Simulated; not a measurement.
All-electron atom: Am26+ in [Xe] 4f14 5d1.

Method: non-relativistic Kohn-Sham, PBE, spin-polarised, spherical densities, point nucleus; open shells are filled with parallel spins first (spin-orbit coupling, left out, can overturn this in heavy ions); relativity is left out, which matters for an element this heavy; computed with a radial shooting solver on a logarithmic mesh with Libxc functionals.

Energy parts (eV):
| part | energy |
|---|---|
| total | -746576.09 |
| kinetic | 746460.12 |
| electron-nucleus | -1723942.72 |
| Hartree | 242657.33 |
| exchange-correlation | -11750.82 |

Orbitals (lengths in bohr, moments of r in powers of bohr; <r^-3> diverges for s and p1/2):
orbital  occ.  eigenvalue (eV)      <r^2>  <r^-3>       <r^4>
1s up       1        -108060.1  0.0003383       -   2.880e-07
1s down     1        -108060.1  0.0003383       -   2.880e-07
2s up       1        -19420.23   0.005180       -  0.00004479
2s down     1        -19419.86   0.005180       -  0.00004479
2p up       3        -18832.19   0.003800   31110  0.00002771
2p down     3        -18831.91   0.003800   31110  0.00002771
3s up       1        -5434.823    0.03101       -    0.001421
3s down     1        -5434.657    0.03101       -    0.001421
3p up       3        -5145.673    0.02823    7108    0.001227
3p down     3        -5145.514    0.02823    7108    0.001227
3d up       5        -4606.496    0.02128    1299   0.0007766
3d down     5        -4606.250    0.02128    1299   0.0007766
4s up       1        -1864.941     0.1362       -     0.02611
4s down     1        -1864.685     0.1361       -     0.02609
4p up       3        -1729.606     0.1359    1892     0.02651
4p down     3        -1729.324     0.1358    1892     0.02648
4d up       5        -1477.282     0.1328   320.3     0.02662
4d down     5        -1476.936     0.1328   320.4     0.02658
4f up       7        -1127.208     0.1201   84.91     0.02450
4f down     7        -1126.851     0.1200   84.94     0.02444
5s up       1        -854.1700     0.4938       -      0.3288
5s down     1        -852.2700     0.4936       -      0.3287
5p up       3        -796.1395     0.5172   573.6      0.3637
5p down     3        -794.2285     0.5171   574.4      0.3638
5d up       1        -691.2894     0.5681   91.71      0.4469
5d down     0        -689.3844     0.5683   91.78      0.4476

The highest occupied level is 5d up at -691.29 eV. Spin moment in Bohr magnetons: 1.

Cost: the calculation behind this took 0.21 s (wall time) on one thread (processor not recorded).
